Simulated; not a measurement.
Born–Oppenheimer molecular dynamics of CH5B2N (9 atoms, charge 0, multiplicity 1). It goes on from the last frame of an earlier run, with new velocities.

Computed with RKS PBE0/STO-3G.

```json
{
  "ensemble": "NVT, Langevin thermostat",
  "time step": "1 fs",
  "steps asked": "266",
  "set temperature": "100 K",
  "friction": "0.001 /fs",
  "seed": "447149"
}
```

Frames 2 fs apart, positions in Å.

Velocities at 160.0 fs (Å/ps):

```
N -1.40 -2.48 5.63
B 1.28 0.84 -0.67
B 0.02 -4.55 -0.06
C -1.36 1.01 -5.35
H 15.92 -3.67 -3.22
H -4.89 -9.00 -21.96
H 6.89 29.93 10.48
H -2.15 -1.79 -9.14
H 5.19 19.19 2.17
```

```xyz
9
Properties=species:S:1:pos:R:3 time_fs=160.0 energy_less_start_eV=-0.099 T=161
N -0.770 1.247 -0.793
B 0.107 0.298 -0.306
B 1.363 -0.605 0.094
C -0.032 -1.096 0.501
H -0.431 1.972 -1.448
H -1.780 1.390 -0.518
H 2.411 -0.559 0.661
H -0.619 -1.581 -0.301
H -0.396 -1.476 1.445
9
Properties=species:S:1:pos:R:3 time_fs=162.0 energy_less_start_eV=-0.076 T=143
N -0.772 1.241 -0.782
B 0.109 0.298 -0.307
B 1.361 -0.612 0.096
C -0.034 -1.094 0.488
H -0.406 1.964 -1.457
H -1.776 1.368 -0.564
H 2.411 -0.504 0.672
H -0.623 -1.583 -0.319
H -0.384 -1.439 1.461
9
Properties=species:S:1:pos:R:3 time_fs=164.0 energy_less_start_eV=-0.064 T=134
N -0.770 1.237 -0.773
B 0.110 0.297 -0.306
B 1.359 -0.617 0.099
C -0.035 -1.092 0.473
H -0.405 1.942 -1.455
H -1.776 1.344 -0.603
H 2.381 -0.466 0.662
H -0.621 -1.586 -0.328
H -0.371 -1.402 1.484
9
Properties=species:S:1:pos:R:3 time_fs=166.0 energy_less_start_eV=-0.034 T=111
N -0.764 1.235 -0.767
B 0.112 0.292 -0.303
B 1.354 -0.616 0.104
C -0.035 -1.091 0.458
H -0.424 1.915 -1.450
H -1.793 1.318 -0.630
H 2.345 -0.446 0.646
H -0.620 -1.591 -0.326
H -0.349 -1.364 1.486
9
Properties=species:S:1:pos:R:3 time_fs=168.0 energy_less_start_eV=-0.035 T=110
N -0.757 1.232 -0.761
B 0.113 0.286 -0.299
B 1.345 -0.611 0.106
C -0.035 -1.091 0.446
H -0.444 1.913 -1.466
H -1.802 1.287 -0.645
H 2.337 -0.445 0.645
H -0.627 -1.605 -0.319
H -0.327 -1.331 1.465
9
Properties=species:S:1:pos:R:3 time_fs=170.0 energy_less_start_eV=-0.048 T=120
N -0.752 1.230 -0.757
B 0.115 0.281 -0.295
B 1.333 -0.601 0.107
C -0.034 -1.093 0.436
H -0.464 1.927 -1.496
H -1.786 1.249 -0.650
H 2.359 -0.459 0.658
H -0.641 -1.629 -0.309
H -0.313 -1.315 1.448
9
Properties=species:S:1:pos:R:3 time_fs=172.0 energy_less_start_eV=-0.065 T=134
N -0.746 1.230 -0.756
B 0.116 0.277 -0.293
B 1.326 -0.586 0.108
C -0.036 -1.097 0.427
H -0.490 1.927 -1.505
H -1.768 1.208 -0.639
H 2.377 -0.494 0.670
H -0.657 -1.657 -0.293
H -0.311 -1.325 1.457
9
Properties=species:S:1:pos:R:3 time_fs=174.0 energy_less_start_eV=-0.104 T=168
N -0.739 1.232 -0.758
B 0.114 0.277 -0.293
B 1.327 -0.570 0.111
C -0.041 -1.103 0.420
H -0.519 1.913 -1.495
H -1.767 1.166 -0.617
H 2.368 -0.546 0.669
H -0.670 -1.683 -0.270
H -0.312 -1.351 1.469
9
Properties=species:S:1:pos:R:3 time_fs=176.0 energy_less_start_eV=-0.108 T=169
N -0.734 1.233 -0.762
B 0.112 0.280 -0.293
B 1.333 -0.553 0.114
C -0.048 -1.112 0.418
H -0.537 1.916 -1.497
H -1.766 1.132 -0.590
H 2.343 -0.608 0.660
H -0.681 -1.707 -0.248
H -0.306 -1.384 1.462
9
Properties=species:S:1:pos:R:3 time_fs=178.0 energy_less_start_eV=-0.081 T=148
N -0.733 1.232 -0.765
B 0.109 0.285 -0.294
B 1.340 -0.538 0.117
C -0.057 -1.123 0.418
H -0.544 1.942 -1.515
H -1.749 1.112 -0.569
H 2.335 -0.672 0.659
H -0.690 -1.730 -0.236
H -0.291 -1.417 1.439
9
Properties=species:S:1:pos:R:3 time_fs=180.0 energy_less_start_eV=-0.036 T=112
N -0.735 1.233 -0.770
B 0.107 0.290 -0.293
B 1.346 -0.527 0.119
C -0.065 -1.132 0.419
H -0.552 1.957 -1.516
H -1.734 1.110 -0.555
H 2.357 -0.732 0.671
H -0.697 -1.749 -0.236
H -0.270 -1.450 1.429
9
Properties=species:S:1:pos:R:3 time_fs=182.0 energy_less_start_eV=-0.016 T=97
N -0.738 1.234 -0.778
B 0.108 0.294 -0.290
B 1.350 -0.520 0.123
C -0.071 -1.139 0.417
H -0.561 1.953 -1.494
H -1.742 1.127 -0.549
H 2.380 -0.777 0.680
H -0.697 -1.758 -0.248
H -0.246 -1.484 1.445
```

Of the whole run (266 fs, mean temperature of the second half 135 K): The mean temperature of the second half is 35 % above the set value. A run of 0.27 ps of so small a system gives no equilibrium averages. Limits of this set-up: minimal basis.

Time of the run: 9.5 min on 1 thread of Intel(R) Xeon(R) Platinum 8259CL CPU @ 2.50GHz (Skylake/Cascade Lake), on a shared host, peak memory 0.1 GiB.
